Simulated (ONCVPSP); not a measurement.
## What one change does to a pseudopotential (Po, ONCV)

* Element: Po
* Generator: ONCVPSP 4.0.1
* Type: optimised norm-conserving Vanderbilt (ONCV)
* Functional: PW91
* Relativity: scalar-relativistic
* Frozen core: [Kr] 4d10 4f14
* Valence charge: 24
* Reference configuration: 5s2 5p6 5d10 6s1.5 6p4.5
* Partial waves: 5s+6s: rc 1.55 bohr, ncon 4, nbas 8, qcut 7.5 1/bohr, 2 projectors; 5p+6p: rc 1.35 bohr, ncon 5, nbas 8, qcut 9.9 1/bohr, 2 projectors; 5d: rc 1.90 bohr, ncon 3, nbas 8, qcut 9.6 1/bohr, 2 projectors, debl 1 Ha
* Local potential: polynomial inside 0.85 bohr (lpopt 5, dvloc0 0 Ha)
* Core correction: polynomial model core, fcfact 0.6

In the d channel the program set the typed energies aside and used -1.252, 0.250 Ha.

Change: all radii but the core radius scaled by about 0.81 (s 1.26, p 1.10, d 1.54 bohr); local potential polynomial inside 0.68 bohr (lpopt 5, dvloc0 0 Ha).

Cutoffs: the cutoffs (Ha) at which the residual kinetic energy of the hardest occupied pseudo-wave falls to 1 and 0.1 mHa per electron; they do not see the model core or the augmentation charge, which bear on the density cutoff. Errors are all-electron minus pseudo energies relative to the spin-unpolarised reference configuration.

Problem. Predict the effect on cutoff, ghosts and configuration errors.

Solution. The potential gets harder (43 Ha and 63 Ha → 84 Ha and 153 Ha); both files keep a bound ghost (s); the errors of the 4 common tests hardly move. A smaller radius makes the pseudo-wave follow the all-electron one further in, where it bends more sharply, so more plane waves are needed.

```tsv
quantity	base	changed
cutoff, loose	43 Ha	84 Ha
cutoff, tight	63 Ha	153 Ha
loose cutoff by channel	s 23 Ha, p 43 Ha, d 28 Ha	s 34 Ha, p 84 Ha, d 29 Ha
bound ghosts	s	s
GHOST(+) flags under 300 eV	none	p at 104.7 eV
error for 5s2 5p6 5d10 6s2 6p4, meV [ΔE -5.70 eV]	-0.3	0.0
error for 5s2 5p6 5d10 6s2 6p3, meV [ΔE 3.57 eV]	-4.2	-3.9
error for 5s2 5p6 5d10 6s2 6p2, meV [ΔE 20.64 eV]	-12	-11
error for 5s2 5p6 5d10 6s2 6p0, meV [ΔE 80.94 eV]	-42	-39
rms error of d²Exc/dni dnj with the model core, mHa	2.19	1.52
```

 A true bound ghost makes a file unfit for plane-wave use even where its test errors are small: the radial tests pick states by their node count and pass the ghost by.

Of two timed runs behind this, the shorter took 4.5 s of wall time and the longer 4.7 s, on one thread (processor not recorded).
